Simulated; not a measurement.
Results of a calculation; reference values are marked as such.
Exchange energies: the exact (Fock) value of the Kohn-Sham orbitals and density-functional approximations, in hartree. Species: Mn2+ [Ar] 3d5; Ne3+ [He] 2s2 2p3; Eu [Xe] 4f7 6s2; Ra2+ [Rn]. Code: a radial shooting solver on a logarithmic mesh with Libxc functionals. Model: non-relativistic Kohn-Sham, LDA (Slater exchange, Perdew-Wang correlation), spin-polarised, spherical densities, point nucleus. Every spin shell is full or empty, so the densities are truly spherical. Functionals are evaluated on that one density, not self-consistently.

functional,Mn2+,Ne3+,Eu,Ra2+
exact,-50.5700,-10.4483,-230.211,-401.012
LDA,-47.273,-9.3900,-220.57,-386.23
B88,-50.642,-10.428,-230.68,-401.10
PBE,-50.382,-10.356,-229.69,-399.49
WC,-49.997,-10.205,-228.87,-398.46
AM05,-47.619,-9.5726,-221.16,-386.95
SOGGA,-49.110,-9.9820,-225.85,-393.88
TPSS,-50.656,-10.474,-229.71,-399.05
r2SCAN,-50.606,-10.435,-230.12,-400.07
Tao-Mo,-50.395,-10.456,-228.63,-397.52
TASK,-49.213,-10.178,-225.63,-393.88
MVS,-50.566,-10.413,-230.56,-401.12

Cost: 4 timed runs behind this needed 0.1 to 0.33 s of wall time each, on one thread (processor not recorded).
